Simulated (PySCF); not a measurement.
# Zero-point energy and free energy from harmonic frequencies

System: B2F3, charge +1, singlet, at the geometry optimised at the base level (a state made from the parent by changing its charge). Level: PBE/3-21G, frequencies (PySCF). Sums are taken with unrounded values, so a last digit can differ.

Electronic energy -346.769413 Eh; harmonic frequencies (cm⁻¹, unscaled): 106, 243, 357, 454, 587, 593, 1181, 1586, 1685. At 298.15 K and 1 atm the ideal-gas enthalpy is -346.747972 Eh and the entropy 73.16 cal/(mol K), both as the program prints them. It took a rotational symmetry number of 1; the ion's shape (C2v, a linear F–B–B unit ending in BF2) calls for 2, which would lower the entropy by R ln 2 and raise G by RT ln 2.

Problem. Work out the zero-point energy, the thermal part of the enthalpy and the Gibbs energy.

Solution. The frequencies add up to 6794 cm⁻¹; half of that over 219474.6 cm⁻¹/Eh is 0.01548 Eh = 9.71 kcal/mol (the program: 9.71). H - E - ZPE = 3.74 kcal/mol comes from translation, rotation, pV and thermally filled vibrations (RT = 0.592 kcal/mol). TS = 298.15 × 73.16/1000 = 21.81 kcal/mol = 0.03476 Eh, so G = H - TS = -346.78273 Eh with the symmetry number of 1.
